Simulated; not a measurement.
The input (input.yaml):

```yaml
crystal:
  lattice:
    - [0.0, 5.43, 5.43]
    - [5.43, 0.0, 5.43]
    - [5.43, 5.43, 0.0]
  atoms:
    - { symbol: Si, position: [0.0, 0.0, 0.0] }
    - { symbol: Si, position: [0.125, 0.125, 0.125] }
    - { symbol: Si, position: [0.0, 0.0, 0.5] }
    - { symbol: Si, position: [0.125, 0.125, 0.625] }
    - { symbol: Si, position: [0.0, 0.5, 0.0] }
    - { symbol: Si, position: [0.125, 0.625, 0.125] }
    - { symbol: Si, position: [0.0, 0.5, 0.5] }
    - { symbol: Si, position: [0.125, 0.625, 0.625] }
    - { symbol: Si, position: [0.5, 0.0, 0.0] }
    - { symbol: Si, position: [0.625, 0.125, 0.125] }
    - { symbol: Si, position: [0.5, 0.0, 0.5] }
    - { symbol: Si, position: [0.625, 0.125, 0.625] }
    - { symbol: Si, position: [0.5, 0.5, 0.0] }
    - { symbol: Si, position: [0.625, 0.625, 0.125] }
    - { symbol: Si, position: [0.5, 0.5, 0.5] }
    - { symbol: Si, position: [0.625, 0.625, 0.625] }
    - { symbol: Ga, position: [0.8076683, 0.3101634, 0.0687212], spin: 1.0 }
magnetization:
  spin_polarized: true
basis:
  ecutwfc: 420.0
kpoints:
  mp_grid: { grid: [2, 2, 2] }
hamiltonian:
  xc: pbe
  pseudopotentials: { kind: paw, paw: { folder: soft_1 } }
scf:
  occupations: { method: gaussian, width: 0.02 }
  lower_state_search: "off"
relax:
  f_tol: 0.03
  max_steps: 60
  adjacent_minimum: "off"
output:
  write_density: true
  write_potential: true
  elf: true
  volumetric_format: npy
```

Command:

```bash
$ dft run input.yaml --threads 2 --pin off --max-ram 5120MiB --backend cpu --events-out ev --progress --plain --runs-dir out
```

Hardware: 2 threads of Arm Neoverse V1 (shared host).

Task: Roughly how long does this run take, and how much memory?

Result: 3 min, with a peak of 0.74 GiB, for 12 ionic steps.
